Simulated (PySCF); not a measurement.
The complex [Ni(NCSe)4]2- (charge -2) contains Ni(II), shell d8. The structure is a PBE0-D3(BJ)/def2-SVP, IEF-PCM water geometry optimised for multiplicity 3; coordination tetrahedral, point group C1, metal–donor distances 1.95–1.97 Å.

```
13

Ni    0.000    0.000    0.000
N     1.372    0.890    1.059
C     2.215    1.421    1.686
Se    3.476    2.228    2.611
N     1.131   -1.133   -1.120
C     1.653   -1.886   -1.859
Se    2.467   -3.025   -2.941
N    -1.159   -1.264    0.947
C    -1.870   -2.117    1.319
Se   -2.902   -3.420    1.942
N    -1.217    0.832   -1.309
C    -1.987    1.065   -2.172
Se   -3.123    1.470   -3.462
```

Method (PySCF 2.14, density fitting): CASSCF(8,5) with orbitals averaged over all microstates of the shell, strongly contracted NEVPT2 on the averaged canonical orbitals; basis x2c-TZVPall on the metal, x2c-SVPall elsewhere; spin-free X2C; IEF-PCM water; spin-orbit coupling by state interaction with the mean-field operator over all roots.

(1) Which term lies lowest, and with what spin?

(2) List the excited states of the same spin.

(3) Which is the lowest state of another spin?

(4) Give the fitted ligand-field and repulsion parameters.

(5) What magnetic behaviour follows?

NEVPT2 lifts 3T2-like from 3847 to 5067 cm⁻¹; on the d shell alone such lifts tend to overshoot. The geometry optimisation stopped short of its thresholds.

The job took 94 s on one thread of Arm Neoverse V2 (shared host), with 288 basis functions and a peak of 1.7 GiB, launched as `OMP_NUM_THREADS=1 python lf_run.py task.json out`.

## Answers

(1) 3T1-like (S = 1, orbital degeneracy 1), orbital occupations from the lowest 1.9 2.0 1.9 1.1 1.1, by NEVPT2.

(2) By NEVPT2, the lowest six: 3T1-like at 2150 cm⁻¹; 3T1-like at 3807 cm⁻¹; 3T2-like at 5067 cm⁻¹; 3T2-like at 6162 cm⁻¹ (1623 nm); 3T2-like at 7495 cm⁻¹ (1334 nm); 3A2-like at 10584 cm⁻¹ (945 nm). The strongest, at 5067 cm⁻¹, has f = 3.3e-05.

(3) 1T2-like at 15127 cm⁻¹ by NEVPT2; CASSCF alone puts it at 17126 cm⁻¹ above the same ground state.

(4) At CASSCF level (the NEVPT2 levels don't fit a ligand-field model well): orbital energies 0, 523, 2865, 4390, 5399 cm⁻¹; 10Dq = 3956 cm⁻¹ (difference of the means of the two sets); B = 1243 cm⁻¹; C = 4638 cm⁻¹; B over its free-ion value at the same level 0.943; rms of the fit 76 cm⁻¹; ζ = 643 cm⁻¹ (free ion 660).

(5) The ground multiplet can be fitted only roughly by a spin Hamiltonian with S = 1, g = 2.252, 2.486, 2.821, D = -73.97 cm⁻¹, E/|D| = 0.27 (spin-orbit part alone); the lowest levels hold 94 % of the spin-free ground state. μeff is 3.75 μB at 300 K and 1.92 μB at 10 K; the spin-only value is 2.83 μB.
